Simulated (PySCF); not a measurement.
In (SMILES [In+]), charge +1, singlet (core potentials on In).

PySCF was given this input:
```python
from pyscf import gto, scf, dft, solvent

mol = gto.Mole()
mol.atom = '''
    In    0.00000000    0.00000000    0.00000000
'''
mol.basis = 'def2-svp'
mol.ecp = {'In': 'def2-svp'}
mol.charge = 1
mol.verbose = 4
mol.build()

mf = dft.RKS(mol)
mf.xc = 'm062x'
mf = mf.PCM()
mf.with_solvent.method = 'IEF-PCM'
mf.with_solvent.eps = 2.3741
mf.kernel()
mf.analyze()
```

Q: Predict the HOMO energy from M062X/def2-SVP, IEF-PCM(toluene) (PySCF).

A: -12.61 eV

Q: Estimate the total energy that M062X/def2-SVP, IEF-PCM(toluene) returns for this input.

A: -189.9102 Eh
